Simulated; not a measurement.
Calculated with an electronic-structure code (gas phase, PBE0-D4/def2-TZVP geometries, no zero-point term in ΔE). CCSD(T)/CBS is the MP2 limit (def2-TZVPP, def2-QZVPP) plus CCSD(T) − MP2 in def2-TZVPP, frozen cores. This one scheme is used for every species. Functionals use def2-TZVPP. B3LYP here is the variant with VWN-RPA as its local correlation; programs differ in this. HSE06 is defined as in plane-wave codes. Each species was taken in one conformer, which may not be the lowest.

`B[SiH](C)CF` + `FBS` → `B[SiH2]C` + `FBSCF`  (redistribution)

`B[SiH](C)CF`:

```xyz
13

B    -0.907   -1.217    1.382
Si   -0.381   -0.155   -0.242
C     1.194   -0.718   -1.086
C    -0.263    1.698    0.166
F     0.754    1.904    1.103
H    -0.570   -2.355    1.538
H    -1.626   -0.745    2.214
H    -1.545   -0.289   -1.180
H     1.150   -1.783   -1.321
H     2.054   -0.551   -0.433
H     1.364   -0.168   -2.015
H    -1.197    2.077    0.593
H    -0.027    2.302   -0.717
```

`FBS`:

Z-matrix (Å, degrees):
```
B
F 1 1.322
S 1 1.794 2 117.9
H 1 1.194 2 119.5 3 -180.0
H 3 1.342 1 94.9 2 180.0
```

`B[SiH2]C`:

Cartesian coordinates in Å:
```
B -0.008 0.300 1.831
Si 0.144 -0.653 0.069
C -0.141 0.397 -1.460
H -0.210 1.476 1.937
H 0.118 -0.321 2.847
H -0.817 -1.799 0.080
H 1.513 -1.253 0.020
H 0.576 1.221 -1.501
H -0.031 -0.194 -2.371
H -1.145 0.826 -1.453
```

`FBSCF`:

Cartesian coordinates in Å:
```
F -1.467 0.594 1.019
B -1.009 -0.648 1.023
S 0.357 -1.149 -0.023
C 0.793 0.402 -0.844
F 1.707 1.112 -0.114
H -1.521 -1.467 1.724
H 1.239 0.142 -1.805
H -0.099 1.013 -0.981
```

```csv
level,ΔE (kJ/mol),difference from CCSD(T)/CBS
BLYP-D4,24.4,-2.2
B3LYP-D4,25.9,-0.7
r2SCAN0-D4,24.8,-1.8
HSE06-D4,24.2,-2.4
B2PLYP,25.2,-1.4
PBE-QIDH,24.7,-1.9
PBE0,23.3,-3.3
r2SCANh,23.7,-2.9
r2SCAN0,24.2,-2.4
HSE06,23.2,-3.4
CAM-B3LYP,25.9,-0.7
CCSD/def2-SVP,29.0,2.4
HF/def2-TZVPP,25.8,-0.8
CCSD(T)/def2-TZVPP,26.9,0.3
SCS-MP2/def2-QZVPP,25.6,-1.0
MP2/CBS(def2),25.8,-0.8
CCSD(T)/CBS,26.6,0
```

Largest T1 diagnostic among the species: 0.014.

Leaving LDA and LC-ωPBE aside and taking each functional with its dispersion term where it has one, the values, not all of them listed here, spread over 5.6 kJ/mol, from revPBE-D4 to ωB97M-V.

CCSD(T)/CBS has its own doubt, a few kJ/mol and more with outer-core shells, so smaller differences from it don't rank the levels.

Wall times of runs on species here (5 to 13 atoms): BLYP-D4/def2-TZVPP single point (4 runs), 0.55 to 2.7 s each on 2 to 4 threads; PBE0-D4/def2-TZVPP single point (4 runs), 0.65 to 3.8 s each on 2 to 4 threads; B3LYP-D4/def2-TZVPP single point (4 runs), 0.9 to 6.5 s each on 2 to 4 threads; B97M-V/def2-TZVPP single point (4 runs), 1.7 to 13 s each on 2 to 4 threads; PBE0-D4/def2-TZVP relaxation (4 runs), 3.8 to 51 s each on 2 to 4 threads; CCSD(T)/def2-QZVPP single point, 3.1 min on 2 threads. They ran on Arm Neoverse V1 or Arm Neoverse V2 (where recorded). Some hosts were shared with other jobs. The program was a development build.
